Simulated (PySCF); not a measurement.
## ³¹P chemical shifts

Computed data (PySCF 2.14.0 with density-fitted response routines): coordinates at the GFN2-xTB level, PBE0/pcSseg-1 with gauge-including orbitals. One averaged value for each set of equivalent atoms, no solvent, relativity neglected, a single conformation.

Shieldings were converted by a linear fit to measured shifts: ³¹P (scatter 18.1 ppm rms vs H3PO4, solution or neat liquid). Occasional misses reach two or three times the rms, and more in compound classes unlike the fitted ones.

Q: Give the ³¹P shifts of `O=[PH]1CCP(C(F)(F)F)CC1`.

A: 
| compound | environment | δ (ppm) |
| --- | --- | --- |
| [O:1]=[PH:2]1[CH2:3][CH2:4][P:5]([C:6]([F:7])([F:8])[F:9])[CH2:10][CH2:11]1 | P2: phosphorus bonded to 2 C, O, H, in a 6-membered ring | -7.8 |
| [O:1]=[PH:2]1[CH2:3][CH2:4][P:5]([C:6]([F:7])([F:8])[F:9])[CH2:10][CH2:11]1 | P5: phosphorus bonded to 3 C, in a 6-membered ring | -21.4 |

Q: Order these by ³¹P shift, lowest first.
A. C#CC[P@@](C)(=O)C(C)C
B. CC1=C(C(C)C)[P@]1(C)=O
C. CC#C[P@@H](=O)CC(C)C
D. CC[P@]1(=O)CCC=C1C
E. C/C=P/C[Si](C)(C)C
F. FP

A: B (-77.8 ppm, phosphorus bonded to 3 C, O, in a 3-membered ring), C (-28.3 ppm, phosphorus bonded to 2 C, O, H), A (25.2 ppm, phosphorus bonded to 3 C, O), D (45.9 ppm, phosphorus bonded to 3 C, O, in a 5-membered ring), F (85.4 ppm, phosphorus bonded to F, 2 H), E (251.7 ppm, phosphorus bonded to 2 C).

Cost: 7 timed runs behind this (PBE0/pcSseg-1 NMR shielding; inputs of 4 to 23 atoms) took 2.8 s to 2.3 min of wall time each (median 87 s), on one thread of Arm Neoverse N1 or Arm Neoverse V1 (where recorded). Some hosts were shared, so the times are rough.
